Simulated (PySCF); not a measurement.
In(F)3(AsH3) (AsF₃H₃In), SMILES [AsH3].[F][In]([F])[F] (of its parts, which are bonded in the computed structure), neutral, multiplicity 1.

The structure is a stationary point at B3LYP-D3(BJ)/def2-SVP. The structure was generated by enumeration; whether it is a known compound was not checked. The def2 effective core potentials stand for the cores of In; spin–orbit coupling is left out.

The numbers are results of TDDFT-PBE/def2-SVPD (PySCF 2.14.0), not measurements.

Vertical excitations; the highest root listed may be one member of a degenerate set.  State labels are in the subgroup Cs.

### Question
Give excitation energies, oscillator strengths and character. (An estimate is asked for; the answer gives what the named calculation found.)

### Answer

```tsv
state	symmetry	energy (eV)	λ (nm)	f	main pairs
S1	A"	5.21	238	0.000	HOMO−3→LUMO 100 %
S2	A"	5.27	235	0.005	HOMO−4→LUMO, HOMO−2→LUMO (degenerate set)
S3	A'	5.27	235	0.005	HOMO−5→LUMO, HOMO−1→LUMO (degenerate set)
S4	A'	5.28	235	0.179	HOMO→LUMO 95 %
S5	A"	5.30	234	0.022	HOMO−2→LUMO, HOMO−4→LUMO (degenerate set)
S6	A'	5.30	234	0.022	HOMO−1→LUMO, HOMO−5→LUMO (degenerate set)
S7	A'	6.37	195	0.035	HOMO−6→LUMO 90 %
S8	A'	6.51	190	0.001	HOMO−1→LUMO+1, HOMO−2→LUMO+2, HOMO−7→LUMO, HOMO→LUMO+1 (degenerate set)
S9	A"	6.51	190	0.001	HOMO−2→LUMO+1, HOMO−1→LUMO+2, HOMO−8→LUMO, HOMO→LUMO+2 (degenerate set)
S10	A'	6.54	190	0.000	HOMO−2→LUMO+2 50 %, HOMO−1→LUMO+1 49 %
T1	A'	4.74	262	0	HOMO→LUMO 100 %
T2	A"	4.87	255	0	HOMO−2→LUMO (degenerate set)
T3	A'	4.87	255	0	HOMO−1→LUMO (degenerate set)
T4	A"	4.93	251	0	HOMO−3→LUMO 100 %
```
Triplets are in the Tamm–Dancoff approximation, which puts them higher than full response would, so one can lie above its singlet here.
